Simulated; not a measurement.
The gradient vanishes at this geometry of ClGaH3 (charge -1), reached from a start meant as [GaH3Cl]−, here in pieces GaH3 + Cl.

```xyz
5

Ga     0.0000     0.5542     0.0000
H      1.4584    -0.0206     0.0000
H      0.0000     2.1962     0.0000
H     -1.4584    -0.0206     0.0000
Cl     0.0000    -2.7091     0.0000
```
Charge -1, spin multiplicity 1.

Minimum or saddle, according to PBE-D3(BJ)/def2-TZVPD, restricted?

First-order saddle, 435i cm⁻¹. Harmonic wavenumbers (cm⁻¹): 435i, 57, 277, 656, 661, 766 (the lowest ones). The lowest imaginary mode moves mainly H3, H2, H4. Stepping along it and relaxing lowers the energy by 38.2 kcal/mol: it rearranges (formed Ga1–Cl5), and the centre is tetrahedral, SMILES [Cl][GaH3-], and the point group is then C3v (minimum). The finite-difference Hessian keeps the D3 coordination weights fixed. At the first point: Which piece holds the charge is not read from the run.
